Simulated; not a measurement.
Program: an electronic-structure code.

The input (input.yaml):

```yaml
crystal:
  periodic: [false, false, false]
  atoms:
    - { symbol: Ge, position_ang: [0.012382, -0.020891, 0.008825] }
    - { symbol: H, position_ang: [-0.016136, 0.028161, 1.538991] }
    - { symbol: H, position_ang: [1.445658, 0.028177, -0.527779] }
    - { symbol: Cl, position_ang: [-1.009263, 1.748808, -0.71368] }
    - { symbol: H, position_ang: [-0.746641, -1.237556, -0.528057] }
basis:
  gaussian: { orbitals: def2-SVP }
hamiltonian:
  xc: r2scan
  dispersion: d4
md:
  timestep: -0.5
  n_steps: 25
  ensemble: nvt_langevin
  temperature: 1500.0
  initial_velocities: maxwell_boltzmann
  seed: 518507
  friction: 0.001
```

Command:

```bash
$ dft run input.yaml --threads 1 --pin off --max-ram 2048MiB --backend cpu --events-out ev --progress --plain --runs-dir out
```

Does this input run?

The program refused the input.

```
Error: invalid value for `md.timestep`: must be finite and > 0; got -0.5 fs
```

Run time: the r2SCAN-D4/def2-SVP dynamics run behind this (5 atoms in its input) lasted 0.03 s of wall time on one thread of Arm Neoverse V1. The host was shared with other jobs. The program was a development build.
